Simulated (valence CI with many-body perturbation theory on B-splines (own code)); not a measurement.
# E1 line list for Ds¹⁰³⁺

Level of theory: relativistic CI+MBPT: five valence electrons over a frozen Dirac-Fock core [He], radial functions for each j: 9 s, 9 p, 8 d, 6 f, 3 g, 1 h, with the one-electron correlation potential Σ1 (screened to all orders), the two-electron term Σ2, the three-electron term Σ3, Breit, model QED; selected single and double excitations, second order for the rest (own B-spline code, finite nucleus).

The last digits are not significant, and no measured levels were compared; by estimate large intervals hold to a few tenths of a per cent, small ones and those within an open d or f shell to about a per cent. Among the levels kept, up to 1700 cm⁻¹ of a level comes from second order outside the variational space, and about a tenth of that is noise between levels of different J, which matters for small intervals.

Lines 151 to 200 of 300 in falling wavelength, among levels below 265050 × 10³ cm⁻¹, chosen from the strongest by gf and those to the six lowest levels. Wavelengths and rates use the calculated energies. Electric multipoles are in the length gauge, E1 and E2 with the static RPA response of the core. Weak lines are less certain than strong ones. Lines between different terms over intervals too small for the method are left out, as are lines whose strength nearly cancels.

Levels are named by their leading jj configuration (3d3/2^4 stands for four electrons in 3d with j = 3/2), which in mixed levels can hold well under half, so a name can repeat and another be missing. Letters in brackets count levels of one name in rising energy.

| λ vac (nm) | Upper | Lower | A (s⁻¹) | log gf | Branch % |
| --- | --- | --- | --- | --- | --- |
| 0.07198 | (2s^2 2p1/2^2 4p1/2) J=1/2 | (2s 2p1/2^2 2p3/2^2) J=1/2 | 1.56e+11 | -4.61 | 0.0 |
| 0.06946 | (2s^2 2p1/2^2 4s) J=1/2 | (2s^2 2p1/2 2p3/2^2) J=1/2 | 1.04e+11 | -4.82 | 0.0 |
| 0.06932 | (2s^2 2p1/2 2p3/2 3p1/2) J=1/2 | (2s 2p1/2^2 2p3/2^2) J=1/2 | 1.12e+11 | -4.79 | 0.5 |
| 0.06931 | (2s^2 2p1/2 2p3/2 3p1/2) J=3/2 [a] | (2s 2p1/2^2 2p3/2^2) J=1/2 | 2.74e+11 | -4.10 | 1.1 |
| 0.06899 | (2s^2 2p1/2^2 4s) J=1/2 | (2s^2 2p1/2 2p3/2^2) J=3/2 | 2.60e+11 | -4.43 | 0.0 |
| 0.06886 | (2s^2 2p1/2 2p3/2 3p1/2) J=3/2 [b] | (2s 2p1/2^2 2p3/2^2) J=1/2 | 5.27e+12 | -2.82 | 9.6 |
| 0.06855 | (2s^2 2p1/2 2p3/2 3p1/2) J=3/2 [a] | (2s 2p1/2^2 2p3/2^2) J=5/2 | 3.51e+11 | -4.01 | 1.4 |
| 0.06854 | (2s^2 2p1/2 2p3/2 3p1/2) J=5/2 | (2s 2p1/2^2 2p3/2^2) J=5/2 | 8.21e+11 | -3.46 | 3.1 |
| 0.06811 | (2s^2 2p1/2 2p3/2 3p1/2) J=3/2 [b] | (2s 2p1/2^2 2p3/2^2) J=5/2 | 6.87e+12 | -2.72 | 12.5 |
| 0.06767 | (2s 2p1/2^2 2p3/2 3s) J=3/2 [a] | (2s 2p1/2^2 2p3/2^2) J=1/2 | 6.32e+14 | -0.76 | 27.1 |
| 0.06737 | (2s^2 2p1/2 2p3/2 3s) J=3/2 [a] | (2s^2 2p1/2 2p3/2^2) J=1/2 | 2.65e+12 | -3.14 | 0.2 |
| 0.06731 | (2s^2 2p1/2 2p3/2 3s) J=1/2 | (2s^2 2p1/2 2p3/2^2) J=1/2 | 6.64e+14 | -1.04 | 25.3 |
| 0.06728 | (2s^2 2p1/2 2p3/2 3s) J=3/2 [b] | (2s^2 2p1/2 2p3/2^2) J=1/2 | 6.61e+14 | -0.75 | 26.5 |
| 0.06724 | (2s 2p1/2^2 2p3/2 3s) J=1/2 | (2s 2p1/2^2 2p3/2^2) J=3/2 | 1.65e+15 | -0.65 | 49.9 |
| 0.06722 | (2s 2p1/2^2 2p3/2 3s) J=1/2 | (2s 2p1/2^2 2p3/2^2) J=1/2 | 6.75e+14 | -1.04 | 20.4 |
| 0.06718 | (2s^2 2p1/2^2 4p3/2) J=3/2 | (2s 2p1/2^2 2p3/2^2) J=1/2 | 1.73e+13 | -2.33 | 8.2 |
| 0.06716 | (2s 2p1/2^2 2p3/2 3s) J=5/2 | (2s 2p1/2^2 2p3/2^2) J=5/2 | 9.33e+14 | -0.42 | 93.4 |
| 0.06714 | (2s 2p1/2^2 2p3/2 3s) J=3/2 [b] | (2s 2p1/2^2 2p3/2^2) J=3/2 | 8.75e+14 | -0.63 | 45.2 |
| 0.06713 | (2s 2p1/2^2 2p3/2 3s) J=3/2 [b] | (2s 2p1/2^2 2p3/2^2) J=1/2 | 6.48e+11 | -3.76 | 0.0 |
| 0.06712 | (2s^2 2p1/2^2 3s) J=1/2 | (2s^2 2p1/2^2 2p3/2) J=3/2 | 1.97e+15 | -0.57 | 100.0 |
| 0.06697 | (2s^2 2p1/2 2p3/2 3s) J=3/2 [a] | (2s^2 2p1/2 2p3/2^2) J=5/2 | 1.55e+14 | -1.38 | 13.5 |
| 0.06696 | (2s 2p1/2^2 2p3/2 3s) J=3/2 [a] | (2s 2p1/2^2 2p3/2^2) J=5/2 | 1.46e+15 | -0.41 | 62.4 |
| 0.06693 | (2s^2 2p1/2 2p3/2 3s) J=5/2 | (2s^2 2p1/2 2p3/2^2) J=5/2 | 9.30e+14 | -0.43 | 72.1 |
| 0.06692 | (2s^2 2p1/2 2p3/2 3s) J=3/2 [a] | (2s^2 2p1/2 2p3/2^2) J=3/2 | 8.48e+14 | -0.64 | 74.1 |
| 0.06688 | (2s^2 2p1/2 2p3/2 3s) J=5/2 | (2s^2 2p1/2 2p3/2^2) J=3/2 | 6.62e+13 | -1.57 | 5.1 |
| 0.06687 | (2s^2 2p1/2 2p3/2 3s) J=3/2 [b] | (2s^2 2p1/2 2p3/2^2) J=5/2 | 1.44e+15 | -0.41 | 57.7 |
| 0.06686 | (2s^2 2p1/2 2p3/2 3s) J=1/2 | (2s^2 2p1/2 2p3/2^2) J=3/2 | 1.65e+15 | -0.65 | 63.1 |
| 0.06683 | (2s^2 2p1/2 2p3/2 3s) J=3/2 [b] | (2s^2 2p1/2 2p3/2^2) J=3/2 | 2.19e+14 | -1.23 | 8.8 |
| 0.06647 | (2s^2 2p1/2^2 4p3/2) J=3/2 | (2s 2p1/2^2 2p3/2^2) J=5/2 | 6.58e+13 | -1.76 | 31.2 |
| 0.06642 | (2s 2p1/2^2 2p3/2 3s) J=3/2 [b] | (2s 2p1/2^2 2p3/2^2) J=5/2 | 7.57e+13 | -1.70 | 3.9 |
| 0.06531 | (2s^2 2p1/2^2 4f5/2) J=5/2 | (2s 2p1/2^2 2p3/2^2) J=5/2 | 4.60e+10 | -4.75 | 0.0 |
| 0.06491 | (2s^2 2p1/2^2 4f7/2) J=7/2 | (2s 2p1/2^2 2p3/2^2) J=5/2 | 3.87e+11 | -3.71 | 0.0 |
| 0.06468 | (2s 2p1/2^2 2p3/2 3p1/2) J=3/2 [a] | (2s^2 2p1/2 2p3/2^2) J=1/2 | 1.89e+11 | -4.32 | 0.0 |
| 0.06457 | (2s^2 2p1/2^2 4d3/2) J=3/2 | (2s^2 2p1/2 2p3/2^2) J=1/2 | 3.63e+10 | -5.04 | 0.0 |
| 0.06433 | (2s 2p1/2^2 2p3/2 3p1/2) J=5/2 | (2s^2 2p1/2 2p3/2^2) J=5/2 | 5.64e+11 | -3.68 | 0.0 |
| 0.06431 | (2s 2p1/2^2 2p3/2 3p1/2) J=3/2 [a] | (2s^2 2p1/2 2p3/2^2) J=5/2 | 7.16e+10 | -4.75 | 0.0 |
| 0.06429 | (2s 2p1/2^2 2p3/2 3p1/2) J=5/2 | (2s^2 2p1/2 2p3/2^2) J=3/2 | 6.96e+10 | -4.59 | 0.0 |
| 0.06427 | (2s 2p1/2^2 2p3/2 3p1/2) J=3/2 [a] | (2s^2 2p1/2 2p3/2^2) J=3/2 | 2.53e+12 | -3.20 | 0.2 |
| 0.06420 | (2s^2 2p1/2^2 4d3/2) J=3/2 | (2s^2 2p1/2 2p3/2^2) J=5/2 | 1.54e+10 | -5.42 | 0.0 |
| 0.06416 | (2s 2p1/2^2 2p3/2 3p1/2) J=1/2 | (2s^2 2p1/2 2p3/2^2) J=1/2 | 2.15e+11 | -4.58 | 0.0 |
| 0.06416 | (2s^2 2p1/2^2 4d3/2) J=3/2 | (2s^2 2p1/2 2p3/2^2) J=3/2 | 3.88e+10 | -5.02 | 0.0 |
| 0.06415 | (2s 2p1/2^2 2p3/2 3p1/2) J=3/2 [b] | (2s^2 2p1/2 2p3/2^2) J=1/2 | 7.81e+11 | -3.71 | 0.0 |
| 0.06379 | (2s 2p1/2^2 2p3/2 3p1/2) J=3/2 [b] | (2s^2 2p1/2 2p3/2^2) J=5/2 | 1.14e+12 | -3.55 | 0.0 |
| 0.06375 | (2s 2p1/2^2 2p3/2 3p1/2) J=1/2 | (2s^2 2p1/2 2p3/2^2) J=3/2 | 7.72e+11 | -4.03 | 0.0 |
| 0.06375 | (2s 2p1/2^2 2p3/2 3p1/2) J=3/2 [b] | (2s^2 2p1/2 2p3/2^2) J=3/2 | 9.10e+11 | -3.65 | 0.0 |
| 0.06334 | (2s^2 2p1/2^2 4d5/2) J=5/2 | (2s^2 2p1/2 2p3/2^2) J=5/2 | 6.80e+10 | -4.61 | 0.0 |
| 0.06330 | (2s^2 2p1/2^2 4d5/2) J=5/2 | (2s^2 2p1/2 2p3/2^2) J=3/2 | 8.75e+10 | -4.50 | 0.0 |
| 0.05958 | (2s 2p1/2 2p3/2^3) J=3/2 [a] | (2s^2 2p1/2^2 2p3/2) J=3/2 | 1.66e+11 | -4.45 | 0.0 |
| 0.05947 | (2s 2p1/2 2p3/2^3) J=5/2 | (2s^2 2p1/2^2 2p3/2) J=3/2 | 1.78e+10 | -5.25 | 0.0 |
| 0.05943 | (2s^2 2p1/2 2p3/2 3p3/2) J=1/2 [a] | (2s 2p1/2^2 2p3/2^2) J=1/2 | 4.40e+11 | -4.33 | 0.3 |

Run time: the calculation behind this needed 3.2 min on one thread of Intel Xeon Platinum 8375C (Ice Lake). The host was shared with other jobs, which can slow a run.
